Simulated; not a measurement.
Abridged output of a molecular run:

```
Functional definition: HF
1607 factors; integrals over basis functions are off by at most 1.0e-3 eV
mean field evaluation 1: about -69647.9559 eV, gradient 4.7e1 eV
mean field evaluation 2: about -69648.1949 eV, gradient 4.7e1 eV
mean field evaluation 4: about -69653.0223 eV, gradient 3.8e0 eV
mean field evaluation 8: about -69653.0915 eV, gradient 3.0e-1 eV
mean field -69653.09181735 eV, -2559.7039117262 hartree, gradient 6.1e-6 eV, S^2 0.000000; 0 other end points of the search recorded, 0 dependent functions left out
17 core orbitals not correlated: weight in the atoms' cores, before any rotation towards them, 1.000 or more for the frozen orbitals, at most 0.000 for the correlated occupied ones
reference -69653.09181735 eV, -2559.7039117262 hartree; 20, 20 occupied and 230, 230 virtual orbitals, 1607 factors
second order -27.44588728 eV of doubles, -0.00000000 eV of singles
cycle   1  -27.43931276 eV  change    6.6e-3 eV  update   1.2e-1
cycle   2  -28.13826752 eV  change   -7.0e-1 eV  update   3.4e-2
cycle   3  -28.26476015 eV  change   -1.3e-1 eV  update   1.7e-2
cycle   4  -28.25058004 eV  change    1.4e-2 eV  update   4.0e-3
cycle   5  -28.24865301 eV  change    1.9e-3 eV  update   1.7e-3
cycle   6  -28.24931717 eV  change   -6.6e-4 eV  update   5.3e-4
cycle   7  -28.24904948 eV  change    2.7e-4 eV  update   2.0e-4
cycle   8  -28.24898749 eV  change    6.2e-5 eV  update   6.7e-5
cycle   9  -28.24901128 eV  change   -2.4e-5 eV  update   2.7e-5
perturbative correction -1.08067857 eV, -0.0397142048 hartree
Total energy: -69682.42150720 eV, -2560.7817579478 hartree
```

Its atoms:

```xyz
11

N     1.573   -0.119   -1.246
Si    0.741   -0.262    0.221
F     1.654   -0.665    1.471
C    -0.536    1.010    0.575
Ge   -1.474   -0.797    0.253
H     2.087    0.717   -1.475
H     1.919   -0.925   -1.740
H    -0.651    1.360    1.599
H    -0.746    1.791   -0.151
H    -2.347   -0.822   -1.005
H    -2.220   -1.288    1.497
```

Which basis set was used?
A. cc-pV(D+d)Z
B. def2-TZVPPD
C. cc-pV(Q+d)Z
D. def2-TZVPP

D. It gives 267 functions.

Write the keys of the input that set method, charge and spin (a neutral closed shell needs none for the last two).


```yaml
correlation: {method: ccsd_t}
```

Wall time of a run on this molecule (11 atoms): CCSD(T)/def2-TZVPP single point, 6 min. It ran on 4 threads of Arm Neoverse V1. The host was shared, and the program was a development build.
